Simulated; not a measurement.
One start relaxed at several levels (unnamed code in def2-TZVP with def2 ECPs; the program runs unrestricted): [WF5(OH)]+, multiplicity 4.

```xyz
8

W     -0.1352     0.2445    -0.0509
F     -0.9157     1.9237    -0.4188
F      1.2417     1.2090     0.7165
F      0.7343     0.4114    -1.6800
F     -1.0351     0.2745     1.5617
F     -1.6018    -0.5186    -0.8582
O      0.6447    -1.3369     0.2766
H      1.0671    -2.2076     0.4531
```
Charge +1, spin multiplicity 4.

Bonds are judged by distance (1.2 times the sum of covalent radii, 1.32 for bridging hydrogen, 1.5 where pieces are held stiffly; atoms across a flat four-ring of two O, N, S or halogen bridges, and doubly bridged s-block atoms, are not joined).

The multiplicity alone is fixed; the levels may sit in different spatial states.

```tsv
level	first stationary point	lowering from it (kcal/mol)	final structure	point group	F–W bonds (Å)	O–W bonds (Å)	O–H bonds (Å)	lowest mode (cm⁻¹)	rough cost (core-s, shared machine)
PBE	minimum of the loosely bound pieces	0.0	complex of F5W + HO (closest contact F···O 2.0 Å, total charge +1)	Cs	1.821 to 2.138	-	1.007	23	2000
r2SCAN	minimum	0.0	same bonds, six-coordinate with largest angles of 172° and 166°, trans F/F, F/O	Cs	1.810 to 2.083	2.199	0.989	110	2000
B3LYP (VWN5)	minimum	0.0	same bonds, six-coordinate with largest angles of 172° and 165°, trans F/F, F/O	Cs	1.813 to 2.123	2.231	0.990	119	3000
PBE0	minimum	0.0	same bonds, six-coordinate with largest angles of 172° and 166°, trans F/F, F/O	Cs	?	?	?	?	2000
```

Problem. Estimate the withheld PBE0 entries.

Solution. 
- PBE0, F–W bonds (Å): 1.801 to 2.121
- PBE0, O–W bonds (Å): 2.215
- PBE0, O–H bonds (Å): 0.986
- PBE0, lowest mode (cm⁻¹): 121

At the end point <S²> = 3.76. Spin–orbit coupling is left out, which matters for heavy atoms.
PBE: At this level the state lies 82.2 kcal/mol above the end found at multiplicity 2.
PBE: Which piece holds the charge and spin is not read from the run.
PBE: Distances between the pieces and their soft modes are only loosely converged.
r2SCAN: At this level the state lies 99.7 kcal/mol above the end found at multiplicity 2.
B3LYP (VWN5): At this level the state lies 96.0 kcal/mol above the end found at multiplicity 2.
PBE0: At this level the state lies 96.7 kcal/mol above the end found at multiplicity 2.
